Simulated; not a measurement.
Program: an electronic-structure code.

Input file:

```yaml
crystal:
  periodic: [false, false, false]
  atoms:
    - { symbol: Ga, position_ang: [-0.000739, 0.239463, 0.145945] }
    - { symbol: Cl, position_ang: [-0.018637, 0.923593, 2.199054] }
    - { symbol: H, position_ang: [1.414811, 0.103154, -0.492435] }
    - { symbol: H, position_ang: [-1.407263, 0.018661, -0.488896] }
    - { symbol: H, position_ang: [0.082705, -2.404094, 0.5504] }
    - { symbol: H, position_ang: [0.073824, -2.162477, 1.259332] }
basis:
  gaussian: { orbitals: def2-mTZVP }
hamiltonian:
  xc: pbe0
  dispersion: d4
neb:
  order_check: false
  images: 7
  f_tol: 0.05
  max_iterations: 6
  final_atoms:
    - { symbol: Ga, position_ang: [0.020077, -0.45010054, -0.38776021] }
    - { symbol: Cl, position_ang: [0.01150916, -0.06540102, 2.35986048] }
    - { symbol: H, position_ang: [1.36150083, 0.33145586, -0.63279474] }
    - { symbol: H, position_ang: [-1.36724466, 0.24785531, -0.62960285] }
    - { symbol: H, position_ang: [0.06813901, -2.00962534, -0.1477167] }
    - { symbol: H, position_ang: [0.05071966, -1.33588428, 2.61141401] }
  initial_path:
    images:
      - { positions_ang: [[-0.000739, 0.239463, 0.145945], [-0.018637, 0.923593, 2.199054], [1.414811, 0.103154, -0.492435], [-1.407263, 0.018661, -0.488896], [0.082705, -2.404094, 0.5504], [0.073824, -2.162477, 1.259332]] }
      - { positions_ang: [[-0.00098987, 0.17566584, 0.10553055], [-0.01513064, 0.70759916, 2.29258787], [1.40078674, 0.06918271, -0.56908702], [-1.39556219, 0.00289785, -0.56710129], [0.08286677, -2.24566282, 0.56914897], [0.07273019, -1.99138273, 1.34232092]] }
      - { positions_ang: [[-0.00124074, 0.11186867, 0.06511609], [-0.01162429, 0.49160531, 2.38612174], [1.38676247, 0.03521142, -0.64573903], [-1.38386137, -0.01286529, -0.64530659], [0.08302855, -2.08723165, 0.58789794], [0.07163639, -1.82028847, 1.42530985]] }
      - { positions_ang: [[-0.00149162, 0.04807151, 0.02470164], [-0.00811793, 0.27561147, 2.47965562], [1.37273821, 0.00124014, -0.72239105], [-1.37216056, -0.02862844, -0.72351188], [0.08319032, -1.92880047, 0.6066469], [0.07054258, -1.6491942, 1.50829877]] }
      - { positions_ang: [[-0.00174249, -0.01572566, -0.01571282], [-0.00461158, 0.05961763, 2.57318949], [1.35871394, -0.03273115, -0.79904306], [-1.36045974, -0.04439158, -0.80171718], [0.08335209, -1.7703693, 0.62539587], [0.06944878, -1.47809994, 1.5912877]] }
      - { positions_ang: [[0.00371238, -0.12431938, -0.10872466], [-0.00058139, 0.02836297, 2.51985724], [1.35941066, 0.0583156, -0.75748098], [-1.36215597, 0.02867014, -0.75868859], [0.07954882, -1.83018331, 0.43211773], [0.0647665, -1.44254602, 1.84631928]] }
      - { positions_ang: [[0.00916726, -0.2329131, -0.20173651], [0.00344879, -0.00289169, 2.46652498], [1.36010739, 0.14936235, -0.7159189], [-1.3638522, 0.10173187, -0.71566001], [0.07574555, -1.88999732, 0.23883958], [0.06008422, -1.40699211, 2.10135085]] }
      - { positions_ang: [[0.01462213, -0.34150682, -0.29474836], [0.00747898, -0.03414636, 2.41319273], [1.36080411, 0.24040911, -0.67435682], [-1.36554843, 0.17479359, -0.67263143], [0.07194228, -1.94981133, 0.04556144], [0.05540194, -1.37143819, 2.35638243]] }
      - { positions_ang: [[0.020077, -0.45010054, -0.38776021], [0.01150916, -0.06540102, 2.35986048], [1.36150083, 0.33145586, -0.63279474], [-1.36724466, 0.24785531, -0.62960285], [0.06813901, -2.00962534, -0.1477167], [0.05071966, -1.33588428, 2.61141401]] }
  n_images: 5
```

Launched with:

```bash
$ dft run input.yaml --threads 1 --pin off --max-ram 2048MiB --backend cpu --events-out ev --progress --plain --runs-dir out
```

Problem. Does this input run?

Solution. The input was rejected before any iteration.

```
Error: YAML parse error: error: line 38 column 3: unknown field `n_images`, expected one of images, spring, climbing, order_check, relax_end_points, f_tol, exx_force_gate, max_iterations, max_displacement, density_extrapolation, optimiser, initial_path, freeze_fraction, magnetization_jump, magnetization_bend, levels_near_fermi, parallel_images, constraints, final_atoms
  --> <input>:38:3
   |
36 |       - { positions_ang: [[0.01462213, -0.34150682, -0.29474836], […
37 |       - { positions_ang: [[0.020077, -0.45010054, -0.38776021], [0.…
38 |   n_images: 5
   |   ^ unknown field `n_images`, expected one of images, spring, climbing, order_check, relax_end_points, f_tol, exx_force_gate, max_iterations, max_displacement, density_extrapolation, optimiser, initial_path, freeze_fraction, magnetization_jump, magnetization_bend, levels_near_fermi, parallel_images, constraints, final_atoms
```

Time and hardware: the PBE0-D4/def2-mTZVP path search behind this (6 atoms in its input) lasted 0.03 s of wall time on one thread of Arm Neoverse V1. The host was shared with other jobs. The program was a development build.
